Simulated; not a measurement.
The numbers below are computed, except where a source is named.
Coulomb parameter of the 5d shell of the gold ion Au2+ in the model configuration [Xe] 4f14 5d8 6s1, as a second difference U = [E(n + 0.25) + E(n - 0.25) - 2 E(n)] / (0.25)^2 with all orbitals relaxed. "Bare": the charge of the atom changes with n. "Screened": the 6s shell takes up the change at fixed total charge, which measures U(5d,5d) + U(6s,6s) - 2 U(5d,6s). Code: a radial shooting solver on a logarithmic mesh with Libxc functionals. Model: scalar-relativistic Kohn-Sham, PBEsol, spin-unpolarised, spherical densities, finite nucleus; Fermi nuclear charge, rms radius 5.4371 fm. Estimate both.

Answer. U(bare) = 12.993 eV, U(screened by 6s) = 1.336 eV, against the Slater integral F0(5d,5d) = 16.844 eV with frozen orbitals.

Run times: 5 timed runs behind this needed 0.16 s of wall time each, on one thread (processor not recorded).
